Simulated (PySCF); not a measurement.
# Finite-field polarisability of In (indium, neutral)

[Kr] 4d10 5s2 5p1, 2P determinant. Calculation: PySCF 2.14, in aug-cc-pwCVTZ-DK3 (10s9p7d4f1g, 109 functions); the spin-free X2C one-electron Hamiltonian (Gaussian nucleus). Frozen: [Kr] 4d10. Energy changes in a uniform field (μhartree):

```tsv
axis	F (au)	HF	MP2	CCSD	CCSD(T)
x	0.0018	-98.061	-97.240	-95.866	-96.002
x	0.0036	-392.594	-389.304	-383.795	-384.342
y	0.0014	-100.584	-98.585	-97.306	-97.365
y	0.0028	-403.880	-395.786	-390.589	-390.822
```

By symmetry the remaining axis equals x.

Problem. Derive α along x at CCSD(T) from the two fields.

Solution. With ΔE = −αF²/2 − γF⁴/24, α = −(16 ΔE(F) − ΔE(2F))/(6F²) = 59.24 bohr³.

Problem. And the mean polarisability at each level?

Solution. The components xx, yy, zz at CCSD(T) are 59.24, 99.24, 59.24, the third axis being equal by symmetry to one of the two computed. Means: HF 74.51, MP2 73.50, CCSD 72.50, CCSD(T) 72.57 bohr³. Reference: 65 ± 4 bohr³ (recommended; Schwerdtfeger and Nagle, table of static dipole polarizabilities (2023 update)).

CCSD(T) lies more than 5 % above the reference; correlation of the frozen inner shells, absent here, would lower it, and spin-orbit coupling is absent too.
